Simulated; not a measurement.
Consider the ligand exchange at the Si–C bond: `C[SiH2]B(F)F` + NH₃ → `N[SiH2]B(F)F` + CH₄.

Program: an electronic-structure code. Geometries: PBE0-D4/def2-TZVP. ΔE: electronic, gas phase. CCSD(T)/CBS adds triple-zeta CCSD(T) − MP2 to the extrapolated MP2 energy (def2 sets, frozen cores). This one scheme is used for every species. Functionals use def2-TZVPP. One conformer a species, not always the lowest.

| level | ΔE (kcal/mol) |
| --- | --- |
| PBE-D4 | -9.6 |
| MP2/def2-TZVPP | -11.2 |

Question: What does CCSD(T)/CBS give? (Best estimate.)

Answer: The calculation gave: -10.7 kcal/mol. The listed levels differ from it by 1.1, -0.5 kcal/mol.

Largest T1 diagnostic among the species: 0.013.

In def2-TZVPP, CCSD(T) changes the Hartree–Fock value by +2.7 kcal/mol (the triples alone add +0.3 kcal/mol) and MP2 changes it by +2.2 kcal/mol.

CCSD(T)/CBS has its own doubt, a few kJ/mol and more with outer-core shells, so smaller differences from it don't rank the levels.

Wall-clock times of runs on species here: CCSD(T)/def2-TZVPP single point (4 runs), 0.55 to 85 s each. They ran on 2 to 4 threads of various AMD EPYC and Arm Neoverse processors (where recorded). Some shared hosts; development build.
